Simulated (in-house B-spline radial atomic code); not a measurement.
## Ionising neutral astatine with different functionals

Computed with a B-spline radial code for spherical atoms: four-component Dirac-Coulomb Hamiltonian, Fermi nucleus of rms radius 5.53912 fm, spin-restricted, spherical fractional occupations for the functionals, and exact exchange of hybrids averaged over the configuration. The ionisation energy is the difference of two self-consistent energies, [Xe] 4f14 5d10 6s2 6p5 → [Xe] 4f14 5d10 6s2 6p4, without Breit or QED terms; ε is the level of the shell that loses the electron (mean over j). The electron is taken from both j subshells in proportion to 2j + 1, so the result is a j average, not the step between ground levels.

```json
{"method": "PBE0", "rung": "global hybrid", "ΔSCF (eV)": "10.72", "-ε(6p) (eV)": "8.00"}
{"method": "wB97X", "rung": "range-separated hybrid", "ΔSCF (eV)": "10.55", "-ε(6p) (eV)": "10.18"}
{"method": "HSE06", "rung": "range-separated hybrid", "ΔSCF (eV)": "?", "-ε(6p) (eV)": "?"}
{"method": "CAM-B3LYP", "rung": "range-separated hybrid", "ΔSCF (eV)": "?", "-ε(6p) (eV)": "?"}
```

Problem. What does HSE06 give?

Solution. ΔSCF 10.70 eV, and -ε(6p) = 7.59 eV.

Problem. What does CAM-B3LYP give?

Solution. ΔSCF 10.70 eV, and -ε(6p) = 9.27 eV.

Problem. Among the functionals, which spreads more, the ΔSCF values or the orbital energies?

Solution. The orbital energies: ΔSCF values span about 0.16 eV and the orbital energies 2.59 eV; here energy differences depend much less on the functional than eigenvalues do.

Problem. How do they compare with the NIST value?

Solution. NIST lists 9.318 eV (measured, ground level to ground level). Errors run from +1.24 to +1.40 eV. The correlated functionals all miss on the same side by more than they spread, so the cause is common to them (Breit-QED terms, spin polarisation, the choice among j levels, multiplet and fine-structure energies, or a listed next ion that isn't the cheapest removal here) and closeness doesn't rank the functionals.

Timing: 4 timed runs behind this took 3.7 to 19 s of wall time each, on one thread (processor not recorded).
